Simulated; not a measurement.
The numbers below are computed, except where a source is named.
Isoelectronic series with 58 electrons, each ion in its NIST ground configuration. Level of theory: scalar-relativistic Kohn-Sham, PBE, spin-polarised, spherical densities, point nucleus; open shells are filled with parallel spins first (spin-orbit coupling, left out, can overturn this in heavy ions) (a radial shooting solver on a logarithmic mesh with Libxc functionals). Total energies (hartree) and mean radii <r> (bohr) (* marks an orbital that is empty in some or all of the ions):

ion,configuration,E (hartree),4f up,5p down*,5p up*
Ce,[Xe] 4f1 5d1 6s2,-8860.4696,1.104,1.761,1.759
Eu5+,[Kr] 4d10 4f5 5s2 5p5,-10838.5099,0.8043,1.474,1.453
Er10+,[Kr] 4d10 4f10 5s2,-13056.7236,0.6718,1.235,1.227
Ta15+,[Kr] 4d10 4f11 5s1,-15526.4065,0.5465,1.032,1.028
Pt20+,[Kr] 4d10 4f12,-18256.9910,0.4661,0.8895,0.8881
Bi25+,[Kr] 4d10 4f12,-21260.0738,0.4052,0.7789,0.7779
Ra30+,[Kr] 4d10 4f12,-24550.9222,0.3598,0.6932,0.6925
Np35+,[Kr] 4d10 4f12,-28149.3756,0.3243,0.6246,0.6240
Cf40+,[Kr] 4d10 4f12,-32080.6341,0.2955,0.5681,0.5677

Estimate the row of Lr45+ ([Kr] 4d10 4f12).

Answer. E (hartree) -36377.5240; 4f up 0.2716; 5p down* 0.5208; 5p up* 0.5204.

Time and hardware: 10 timed runs behind this took 0.31 to 0.38 s of wall time each (median 0.33 s), on one thread (processor not recorded).
